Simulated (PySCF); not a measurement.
Symmetry of computed structures. Method: PBE0/pcSseg-1 in PySCF (dipole) on a GFN2-xTB geometry, gas phase. The symmetry is that of the one conformer found, every atom within 0.08 Å of its image; none is proved a minimum here.

Problem. What symmetry has `[CH3:1][CH2:2][CH2:3][c:4]1[cH:5][cH:6][n:7][cH:8][cH:9]1` with C1–C2–C3–C4 180°, C2–C3–C4–C5 89° (4-propylpyridine)?

Solution. Cs; near-prolate asymmetric top; symmetry number 1; 2 operations, which sort the 20 atoms into 13 sets; dipole 2.84 D, in the ac plane, which is the mirror; A, B, C = 4570, 871.5, 785.9 MHz.

Problem. `[CH3:1][N:2]([CH3:3])[c:4]1[cH:5][cH:6][cH:7][cH:8][cH:9]1` with H–C1–N2–C3 25° (nearest H), H–C3–N2–C1 -24° (nearest H): symmetry, top, dipole?

Solution. Cs; asymmetric top; symmetry number 1; 2 operations, which sort the 20 atoms into 12 sets; dipole 2.07 D, in the ac plane, which is the mirror; heavy atoms equivalent by symmetry: C1/C3, C5/C9, C6/C8.

Problem. Point group, rotor type and polarity of `[O:1]=[CH:2][O:3][c:4]1[cH:5][n:6][cH:7][s:8]1` with O1–C2–O3–C4 0°, C2–O3–C4–C5 0°?

Solution. Cs; asymmetric top; symmetry number 1; 2 operations, which sort the 11 atoms into 11 sets; dipole 2.73 D, in the ab plane, which is the mirror; heavy atoms equivalent by symmetry: none.

Problem. `[CH3:1][N:2]([CH3:3])[SiH2:4][Cl:5]` with C1–N2–Si4–Cl5 167°: symmetry, top, dipole?

Solution. C1; asymmetric top; symmetry number 1; this conformer is chiral (no improper operation); dipole 2.15 D; A, B, C = 6081, 1865, 1511 MHz.

Timing: 4 timed runs behind this (PBE0/pcSseg-1 NMR shielding; inputs of 11 to 20 atoms) took 17 to 55 s of wall time each, on one thread (processor not recorded).
